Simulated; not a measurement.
Basis sets compared for Mn tetrabenzoporphyrin (C₃₆H₂₀MnN₄). The state is a quartet with charge 0. Geometry PBE-D4/def2-SVP. The program on 4 threads of AMD EPYC 7R13 on a shared host and a share (37 GiB) of an NVIDIA H100 80GB HBM3; times are rough, and most runs start from earlier orbitals.

Cartesian coordinates in Å:
```
C 0.243 -4.668 -4.798
C 1.644 -4.445 -4.734
C 2.185 -3.513 -3.846
C 1.302 -2.797 -3.012
C -0.098 -3.020 -3.077
C -0.637 -3.962 -3.976
C -0.694 -2.134 -2.102
C -2.061 -2.047 -1.852
C -2.655 -1.209 -0.926
N -1.987 -0.315 -0.091
C -2.970 0.315 0.669
C -2.750 1.284 1.631
C -1.505 1.787 1.998
N -0.289 1.398 1.459
C 0.694 2.137 2.099
C 2.061 2.049 1.851
C 2.655 1.209 0.926
N 1.987 0.317 0.090
C 2.970 -0.315 -0.668
C 2.750 -1.282 -1.632
C 1.504 -1.784 -2.001
N 0.288 -1.395 -1.462
C 4.290 0.182 -0.313
C 5.582 -0.124 -0.773
C 6.666 0.556 -0.202
C 6.466 1.523 0.810
C 5.179 1.829 1.270
C 4.091 1.148 0.698
C 0.097 3.024 3.072
C 0.637 3.967 3.971
C -0.244 4.673 4.793
C -1.644 4.450 4.729
C -2.185 3.517 3.841
C -1.302 2.802 3.008
C -4.290 -0.185 0.315
C -5.582 0.118 0.779
C -6.665 -0.564 0.210
C -6.465 -1.531 -0.802
C -5.178 -1.834 -1.265
C -4.090 -1.151 -0.696
H -0.151 -5.410 -5.509
H 2.310 -5.019 -5.396
H 3.272 -3.347 -3.803
H -1.722 -4.142 -4.033
H -2.722 -2.699 -2.440
H -3.629 1.690 2.149
H 2.721 2.700 2.439
H 3.629 -1.689 -2.150
H 5.747 -0.875 -1.561
H 7.689 0.336 -0.545
H 7.336 2.042 1.240
H 5.034 2.583 2.058
H 1.721 4.148 4.029
H 0.151 5.415 5.504
H -2.312 5.023 5.391
H -3.273 3.352 3.799
H -5.746 0.869 1.566
H -7.688 -0.346 0.554
H -7.335 -2.051 -1.231
H -5.032 -2.588 -2.053
Mn 0.000 0.001 -0.001
```

The 6-31G sets use Cartesian d functions. B3LYP takes the VWN-RPA correlation. Single mean-field runs in 6-31G, def2-SVP, def2-TZVP are fitted with def2-universal-jkfit. At PBE-D4/def2-SVP, PBE-D4/def2-TZVP, PBE0-D4/def2-TZVP the charge 0 quartet is spin-contaminated (final ⟨S²⟩ up to 3.97, 3.75 for a pure state). The order of the spin states hangs on the level: the sextet lies 0.51 eV below the quartet at PBE0-D4/def2-TZVP, but 0.39 eV above it at PBE-D4/def2-TZVP.

| level | functions | energy (Eh) | HOMO (eV) | LUMO (eV) | wall time |
| --- | --- | --- | --- | --- | --- |
| PBE-D4/def2-SVP | 691 | -2750.7446 | -3.67 | -3.42 | 16 s |
| B3LYP-D4/6-31G | 429 | -2753.7645 | -3.98 | -2.36 | 15 s |
| PBE0-D4/def2-SVP | 691 | -2750.8367 | -4.84 | -2.57 | 32 s |

Task: Estimate the rows for PBE-D4/def2-TZVP (with forces), B3LYP-D4/def2-TZVP, PBE0-D4/def2-TZVP.

Result: 
| level | functions | energy (Eh) | HOMO (eV) | LUMO (eV) | wall time |
| --- | --- | --- | --- | --- | --- |
| PBE-D4/def2-TZVP (with forces) | 1405 | -2752.5623 | -3.81 | -3.55 | 39 s |
| B3LYP-D4/def2-TZVP | 1405 | -2754.8339 | -4.64 | -2.67 | 82 s |
| PBE0-D4/def2-TZVP | 1405 | -2752.6359 | -4.63 | -2.63 | 1.8 min |
